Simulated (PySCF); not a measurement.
B(H)2(OH)(MeCN) (C2H6BNO), SMILES BO.CC#N (of its parts, which are bonded in the computed structure), neutral, multiplicity 1.

The structure is a stationary point at B3LYP-D3(BJ)/def2-SVP. The structure was generated by enumeration; whether it is a known compound was not checked.

The numbers are results of TDDFT-CAM-B3LYP/def2-SVPD in PySCF, not measurements.

Vertical excitations. 

```csv
state,energy (eV),λ (nm),f,main pairs
S1,6.00,207,0.002,HOMO→LUMO+1 89 %
S2,6.46,192,0.109,HOMO→LUMO+2 90 %
S3,6.63,187,0.015,HOMO−1→LUMO+1 85 %
S4,6.79,182,0.006,"HOMO→LUMO 75 %, HOMO→LUMO+3 18 %"
S5,6.90,180,0.003,HOMO−1→LUMO+2 96 %
S6,7.31,170,0.020,"HOMO−1→LUMO 48 %, HOMO−1→LUMO+3 33 %, HOMO−1→LUMO+1 9 %"
S7,7.51,165,0.006,"HOMO→LUMO+3 53 %, HOMO→LUMO+4 20 %, HOMO→LUMO 11 %"
S8,7.76,160,0.001,"HOMO−2→LUMO+2 48 %, HOMO−5→LUMO+2 14 %, HOMO−4→LUMO+2 11 %, HOMO−3→LUMO+2 8 %"
S9,7.82,159,0.010,"HOMO−1→LUMO 35 %, HOMO−1→LUMO+3 26 %, HOMO−1→LUMO+4 23 %"
S10,8.12,153,0.110,"HOMO−2→LUMO+1 44 %, HOMO−3→LUMO+2 13 %, HOMO−4→LUMO+1 8 %, HOMO−5→LUMO+2 7 %"
T1,5.69,218,0,HOMO→LUMO+2 72 %
T2,5.82,213,0,HOMO→LUMO+1 83 %
T3,6.31,196,0,HOMO−1→LUMO+1 80 %
T4,6.58,188,0,"HOMO−2→LUMO+1 28 %, HOMO−5→LUMO+1 19 %, HOMO−4→LUMO+1 12 %, HOMO−3→LUMO+1 11 %"
```
Triplets are in the Tamm–Dancoff approximation, which puts them higher than full response would, so one can lie above its singlet here.
